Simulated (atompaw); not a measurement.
# PBE PAW (atompaw) dataset for nitrogen (N), non-relativistic all-electron reference.

* Element: nitrogen (N)
* Generator: atompaw 4.2.0.5
* Type: PAW
* Functional: PBE
* Relativity: non-relativistic
* Frozen core: [He]
* Valence charge: 5
* Reference configuration: 2s2 2p2 (charge +1)
* Partial waves: 2s (bound): rc 2.75 bohr; 2s channel at 1.25 Ry: rc 2.75 bohr; 2p (bound): rc 2.75 bohr; 2p channel at 0.8 Ry: rc 2.45 bohr; 3d channel at 0.05 Ry: rc 2.75 bohr; 3d channel at 1.4 Ry: rc 2.75 bohr
* Local potential: troulliermartins scheme with l = 3 at -0.5 Ry, radius 2.20 bohr
* Core correction: smooth core density matched at 2.55 bohr
* Augmentation charge: sinc compensation charge, radius 2.35 bohr; PAW radius 2.75 bohr; waves and projectors: custom polynom2 7 10 vanderbiltortho

All-electron outer shells of the reference configuration (PBE, non-relativistic, ld1.x):

| shell | level (eV) | outermost node (bohr) | outermost maximum (bohr) |
| --- | --- | --- | --- |
| 2s | -32.43 | 0.32 | 0.99 |
| 2p | -20.69 | – | 0.92 |

Does the generator finish with these settings?

Yes, a potential is produced.

Estimate the cutoffs (Ry, on a coarse ladder) from which the occupation-weighted sum of valence levels, in a spherical-Bessel basis at the reference potential, stays within 10 and 1 mRy of its value at 400 Ry.

12 Ry and 30 Ry.

Does the potential have ghost states?

No extra level below or beside the all-electron valence levels (s, p, d, f tested).

Is the overlap operator S = 1 + Σ q|β⟩⟨β| positive definite (Bessel basis up to 400 Ry)?

Yes: its lowest eigenvalue is 0.67 (s channel).

The atompaw run behind this took 0.55 s (wall time) on one thread (processor not recorded).
